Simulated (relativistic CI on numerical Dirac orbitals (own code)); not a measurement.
## Electric-dipole transitions in Mt¹⁰⁷⁺

These numbers are calculated, not measured: Dirac-Coulomb-Breit CI, separate exchange-only KLI orbitals for each configuration, model QED, unscaled Slater integrals (own radial code, finite nucleus).

CI space: 1s2, 1s.2s, 1s.2p, 1s.3s, 1s.3p, 1s.3d, 1s.4s, 1s.4p, 1s.4d, 1s.4f, 1s.5s, 1s.5p, 1s.5d, 1s.5f, 1s.5g, 1s.6s, 1s.6p, 1s.6d, 2s2. Levels of other configurations are missing.

| λ vac (nm) | Lower | Upper | A (s⁻¹) | gf | Branching (%) |
| --- | --- | --- | --- | --- | --- |
| 0.03733 | 1s.2p 3P°_1 [3] | 1s.3d 3D_2 [13] | 9.35e+15 | 9.76e-01 | 80.6 |
| 0.05295 | 1s.2p 3P°_2 [6] | 1s.3d 3D_3 [16] | 8.55e+15 | 2.52e+00 | 97.6 |
| 0.05310 | 1s.2p 1P°_1 [7] | 1s.3d 1D_2 [17] | 7.68e+15 | 1.62e+00 | 82.4 |
| 0.10761 | 1s.3d 3D_3 [16] | 1s.5f 3F°_4 [45] | 6.20e+14 | 9.69e-01 | 60.1 |
| 0.11748 | 1s.2s 3S_1 [2] | 1s.2p 3P°_2 [6] | 6.85e+14 | 7.09e-01 | 43.9 |
| 0.14611 | 1s.3p 3P°_2 [12] | 1s.4d 3D_3 [27] | 9.32e+14 | 2.09e+00 | 24.4 |
| 0.14617 | 1s.3d 3D_2 [13] | 1s.4f 3F°_3 [26] | 1.89e+15 | 4.23e+00 | 89.1 |
| 0.14637 | 1s.3d 3D_1 [14] | 1s.4f 3F°_2 [28] | 1.70e+15 | 2.72e+00 | 80.2 |
| 0.14648 | 1s.3p 1P°_1 [15] | 1s.4d 1D_2 [29] | 8.40e+14 | 1.35e+00 | 20.3 |
| 0.15630 | 1s.3d 3D_3 [16] | 1s.4f 3F°_4 [30] | 1.86e+15 | 6.13e+00 | 95.1 |
| 0.15642 | 1s.3d 1D_2 [17] | 1s.4f 1F°_3 [31] | 1.77e+15 | 4.55e+00 | 90.5 |
| 0.31398 | 1s.4p 3P°_2 [22] | 1s.5d 3D_3 [41] | 1.88e+14 | 1.94e+00 | 9.4 |
| 0.31414 | 1s.4d 3D_2 [23] | 1s.5f 3F°_3 [40] | 3.34e+14 | 3.46e+00 | 29.8 |
| 0.31451 | 1s.4d 3D_1 [24] | 1s.5f 3F°_2 [42] | 3.01e+14 | 2.23e+00 | 26.9 |
| 0.31470 | 1s.4p 1P°_1 [25] | 1s.5d 1D_2 [43] | 1.70e+14 | 1.26e+00 | 7.8 |
| 0.33292 | 1s.4f 3F°_3 [26] | 1s.5g 3G_4 [44] | 5.77e+14 | 8.62e+00 | 93.5 |
| 0.33294 | 1s.4d 3D_3 [27] | 1s.5f 3F°_4 [45] | 3.51e+14 | 5.25e+00 | 34.0 |
| 0.33307 | 1s.4f 3F°_2 [28] | 1s.5g 3G_3 [46] | 5.49e+14 | 6.39e+00 | 89.0 |
| 0.33317 | 1s.4d 1D_2 [29] | 1s.5f 1F°_3 [47] | 3.34e+14 | 3.90e+00 | 32.4 |
| 0.34162 | 1s.4f 3F°_4 [30] | 1s.5g 3G_5 [48] | 5.77e+14 | 1.11e+01 | 96.8 |
| 0.34173 | 1s.4f 1F°_3 [31] | 1s.5g 1G_4 [49] | 5.61e+14 | 8.84e+00 | 94.1 |
| 0.39538 | 1s.3s 3S_1 [8] | 1s.3p 3P°_2 [12] | 1.13e+14 | 1.32e+00 | 5.5 |
| 0.39607 | 1s.3p 3P°_1 [9] | 1s.3d 3D_2 [13] | 7.96e+13 | 9.36e-01 | 0.7 |
| 0.57871 | 1s.5p 3P°_2 [36] | 1s.6d 3D_3 [58] | 5.45e+13 | 1.91e+00 | 4.7 |
| 0.95806 | 1s.4s 3S_1 [18] | 1s.4p 3P°_2 [22] | 2.73e+13 | 1.88e+00 | 2.1 |
| 0.95848 | 1s.4p 3P°_1 [19] | 1s.4d 3D_2 [23] | 2.40e+13 | 1.65e+00 | 0.5 |
| 1.9096 | 1s.5p 3P°_1 [33] | 1s.5d 3D_2 [37] | 8.34e+12 | 2.28e+00 | 0.3 |
| 1.9098 | 1s.5s 3S_1 [32] | 1s.5p 3P°_2 [36] | 8.82e+12 | 2.41e+00 | 1.1 |
| 3.3536 | 1s.6p 3P°_1 [51] | 1s.6d 3D_2 [55] | 3.39e+12 | 2.86e+00 | 0.2 |
| 3.3549 | 1s.6s 3S_1 [50] | 1s.6p 3P°_2 [54] | 3.48e+12 | 2.93e+00 | 0.7 |

Terms are leading LS components. Brackets give the number of a level in order of energy, since labels repeat. The list gives strong lines, with weight on those to low levels, without lines whose two gauges differ by over a factor of 2.5, among the lowest 59 of 60 levels, so that lines to higher ones, which can be the strongest, are missing. Levels whose partners in the same complex of configurations lie outside the list can be far off, and so can their lines. Rates are taken at the computed energies, electric ones in the length gauge.

At this charge energies of transitions that change n are usually good to better than 1 %, and those within a shell (Δn = 0) to a few per cent.

LS names give the leading component of a level, which can be under half, so a name can repeat, a term be missing and a line seem to break the LS rules.

A run of the calculation behind this took 2.1 s of wall time on one thread (processor not recorded).
